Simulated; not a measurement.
Results of a calculation; reference values are marked as such.
Task: Fl, configuration [Rn] 5f14 6d10 7s2 7p2 (a chosen configuration; the ground configuration is not known). Level of theory: Dirac Kohn-Sham, OLYP, spin-unpolarised, spherical densities, finite nucleus; open shells fill j = l - 1/2 first; Fermi nuclear charge, rms radius 6.1 fm (estimated from 0.836 A^(1/3) + 0.57 fm) (a radial shooting solver on a logarithmic mesh with Libxc functionals). Some entries of the table are withheld. Estimate them.

orbital  occ.  eigenvalue (eV)  <1/r> (bohr^-1)  r(max) (bohr)
1s1/2       2        -200895.9            194.7       0.005022
2s1/2       2        -41191.66            52.57        0.03343
2p1/2       2        -40239.80            53.61        0.02144
2p3/2       4        -28230.80            29.38        0.03385
3s1/2       2        -11084.10            18.30        0.09662
3p1/2       2        -10596.28              (1)        0.08752
3p3/2       4        -7683.380              (2)         0.1115
3d3/2       4              (3)            11.90        0.08408
3d5/2       6              (4)            10.99        0.08987
4s1/2       2        -3193.277            7.755         0.2142
4p1/2       2        -2949.427            7.712         0.2081
4p3/2       4        -2114.244            5.524         0.2517
4d3/2       4        -1730.686            5.358         0.2377
4d5/2       6        -1598.434            5.029         0.2487
4f5/2       6        -1095.368            4.820         0.2026
4f7/2       8        -1056.190            4.698         0.2073
5s1/2       2        -842.0273            3.585         0.4256
5p1/2       2        -731.1358            3.494         0.4283
5p3/2       4        -488.5744            2.645         0.5098
5d3/2       4        -325.9958              (5)         0.5251
5d5/2       6        -292.0703              (6)         0.5476
6s1/2       2        -158.4396            1.608            (7)
6p1/2       2        -117.2703            1.500         0.8746
5f5/2       6         -99.0551            1.952         0.5834
5f7/2       8         -91.6462            1.901         0.5955
6p3/2       4         -64.4841            1.133          1.066
6d3/2       4         -17.1407           0.8754          1.255
7s1/2       2         -13.0752           0.5907          1.899
6d5/2       6         -12.8291           0.8071          1.332
7p1/2       2          -4.7000           0.4595          2.229
7p3/2       0          -1.3155           0.2651          3.391

Result: 
(1) 3p1/2 <1/r> (bohr^-1): 18.45
(2) 3p3/2 <1/r> (bohr^-1): 12.00
(3) 3d3/2 eigenvalue (eV): -6898.150
(4) 3d5/2 eigenvalue (eV): -6411.833
(5) 5d3/2 <1/r> (bohr^-1): 2.445
(6) 5d5/2 <1/r> (bohr^-1): 2.309
(7) 6s1/2 r(max) (bohr): 0.8372

Run time: the run behind this took 0.31 s on one thread (processor not recorded).
